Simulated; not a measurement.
Born–Oppenheimer molecular dynamics of BClFH2N (6 atoms, charge 0, multiplicity 1). It starts from a relaxed structure.

Level of theory: RKS BHLYP/6-31G* in the program.

```yaml
ensemble: NVT, Nosé–Hoover chain
time_step: 3 fs
steps_asked: 40
set_temperature: 3000 K
thermostat: time constant 100 fs, chain length 3 (defaults)
seed: 263922
```

First frame:

```xyz
6
Properties=species:S:1:pos:R:3
B -0.016 0.011 0.081
N -0.016 -0.001 1.464
H -0.849 -0.082 2.012
H 0.833 0.071 1.990
F 1.112 0.119 -0.598
Cl -1.531 -0.118 -0.829
```

Question: What does the run give?

Answer: The run went to its last step.

```
steps done                                               : 40
time covered                                             : 120 fs
mean temperature over the second half                    : 3149 K
spread of the potential energy over the second half      : 37.5 meV per atom
mean potential energy of the second half above the start : 1709.4 meV per atom
```

The conserved energy changed by up to 1900 meV per atom, so the integration failed: the time step of 3 fs is too long for the fastest motions that this run met, and the later frames carry no physical meaning.

Question: What happens to the structure?

Answer: Parted: N2–H4 1.00 → 19.38 Å. It ends as BClFHN + H. Pairs count as bonded within 1.25 times the sum of covalent radii (0.12 Å more for H–H). The details hang on the random start.

Question: How do temperature and energy run in time?

Answer: 
```tsv
time (fs)	T (K)	potential energy less start (eV)	conserved less start (meV/atom)
0	3000	0.000	0.00
6	1554	1.050	50.27
12	1686	0.900	36.27
18	12509	6.689	1931.69
24	6556	9.279	1856.50
30	5305	9.848	1852.19
36	4405	10.286	1857.78
42	4271	10.310	1860.27
48	5061	9.748	1848.11
54	4648	9.909	1853.79
60	4386	10.072	1875.44
66	3753	10.327	1879.32
72	3666	10.132	1854.90
78	2920	10.514	1868.43
84	2661	10.717	1892.86
90	3030	10.234	1856.54
96	2807	10.279	1858.16
102	3073	10.160	1873.66
108	3206	9.954	1865.39
114	3129	9.812	1848.12
120	2184	10.362	1870.43
```

Time of the run: 77 s on 1 thread of Intel(R) Xeon(R) Platinum 8488C (Sapphire Rapids), on a shared host, peak memory 0.14 GiB.
